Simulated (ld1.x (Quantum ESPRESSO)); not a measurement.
## LDA (PZ) RRKJ dataset for Th, fully relativistic all-electron reference.

ld1.x (Quantum ESPRESSO) 7.5 input, shortened:

```
&input
   title='Th', zed=90., rel=2, dft='PZ', iswitch=3,
   config='[Rn] 5f0 6d2 7s1.5 7p0.5', rel_dist='average'
 /
 &inputp
   pseudotype=2, tm=.false., rho0=0.01, lloc=-1, rcloc=1.70,
   nlcc=.true., new_core_ps=.true., rcore=1.20
 /
4
7S  1  0   1.50   0.00  3.10  3.10  0.0
6P  2  1   6.00   0.00  2.55  2.55  0.0
6D  3  2   2.00   0.00  3.05  3.05  0.0
5F  4  3   0.00   0.00  1.95  1.95  0.0
 &test
   configts(1)='5f0 6p6 6d2 7s1.5 7p0.5'
 /
```

Open shells are filled in proportion to 2j + 1 (rel_dist='average').

Occupied shells without a wave of their own: 7p. They enter only through the test configuration that unscreens the potential, and ld1.x also counts them in the model core charge.

Q: Is a potential produced?

A: No. ld1.x (Quantum ESPRESSO) 7.5 stopped with "compute_chi: n is too large": the Bessel-function wave could not be built (negative determinant in compute_phi), and the routine for χ then failed on it.

The calculation behind this lasted 0.82 s of wall time on one thread (processor not recorded).
